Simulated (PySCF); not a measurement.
Compound: Br2Cl2Si.
Cartesian coordinates in Å at the PBE0-D3(BJ)/def2-TZVP level; atoms count from 1:
```xyz
5
Br2Cl2Si angstrom
Cl    -0.2729    1.8744   -0.7567
Si    -0.0124    0.0162    0.0058
Cl    -1.1708   -0.1925    1.6551
Br     2.0897   -0.2595    0.5511
Br    -0.5999   -1.4705   -1.4908
```

Level: wB97X-D/pcSseg-2 in PySCF, non-relativistic, on one gas-phase PBE0-D3(BJ)/def2-TZVP geometry that isn't relaxed in the solvent. The solvent is an IEF-PCM continuum (cavity from Bondi-type radii × 1.2). Only the electrostatic response of the medium enters. Spin–orbit coupling is left out although an atom past zinc is present.

Gas phase at wB97X-D/pcSseg-2: HOMO -10.72 eV, LUMO 0.49 eV, dipole 0.27 D.

Question: What does the continuum do to the energy, the frontier levels and the dipole at wB97X-D/pcSseg-2 in chloroform?

Answer: 
| solvent | ε | E(solvent) − E(gas) (kJ/mol) | polarisation term (kJ/mol) | distortion of the solute (kJ/mol) | HOMO (eV) | LUMO (eV) | dipole (D) |
| --- | --- | --- | --- | --- | --- | --- | --- |
| chloroform | 4.711 | -2.34 | -2.38 | 0.04 | -10.62 | 0.60 | 0.33 |

The polarisation term is half the interaction of the solute with the surface charges that it induces; the rest is the cost of distorting the solute's density. The sum is the electrostatic part of solvation alone.

On Arm Neoverse N1, one thread, on a shared host, this took 83 s and 1.2 GiB of memory at its peak. This is the whole shielding run at wB97X-D/pcSseg-2 in chloroform, SCF included.

wB97X-D is run here without its empirical dispersion term; that term would change no orbital, density or response property at a fixed geometry.
